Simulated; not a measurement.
`C=C(C)CC(C)C` and `CC(C)CN` differ in one atom or group.

PBE0-D4/def2-TZVP geometries, multiplicity 1. Each molecule was computed in one conformer, which needn't be the lowest.

| property | `C=C(C)CC(C)C` |
| --- | --- |
| LUMO energy (PBE0/def2-TZVPP) / eV | 0.41 |
| size of the dipole moment (PBE/def2-TZVPP) / D | 0.44 |
| HOMO energy (PBE0/def2-TZVPP) / eV | -6.94 |
| size of the dipole moment (B3LYP/def2-TZVPP) / D | 0.43 |
| LUMO energy (ωB97M-V/def2-TZVPP) / eV | 2.37 |
| HOMO energy (PBE/def2-TZVPP) / eV | -5.84 |

(1) Give the same properties after the change, and the shifts. (Best estimate.)

Answers

(1) Computed: 
```csv
property,`CC(C)CN`,shift
LUMO energy (PBE0/def2-TZVPP) / eV,1.04,0.63
size of the dipole moment (PBE/def2-TZVPP) / D,1.26,0.82
HOMO energy (PBE0/def2-TZVPP) / eV,-6.74,0.20
size of the dipole moment (B3LYP/def2-TZVPP) / D,1.32,0.89
LUMO energy (ωB97M-V/def2-TZVPP) / eV,2.46,0.09
HOMO energy (PBE/def2-TZVPP) / eV,-5.27,0.57
```

With PBE0 the HOMO rises by 0.20 eV and the LUMO rises by 0.63 eV, so the gap widens by about 0.43 eV. PBE moves the HOMO by 0.57 eV and ωB97M-V by 0.05 eV. Dipoles are sizes alone; their direction can turn.

Positive LUMOs are unbound, so they and the gaps depend on the basis.

B3LYP here is the variant with VWN-RPA as its local correlation; programs differ in this.

Wall-clock times of runs on species here (16 to 21 atoms): PBE0-D4/def2-TZVPP single point (2 runs), 3.5 to 6 s each on 2 to 4 threads, plus one NVIDIA H100 GPU for one of the runs; PBE0-D4/def2-TZVP vibrational analysis, 4.1 min on 4 threads. The processor was AMD EPYC 7R13 (where recorded). Some hosts and some GPUs were shared, so the times are rough. The program was a development build.
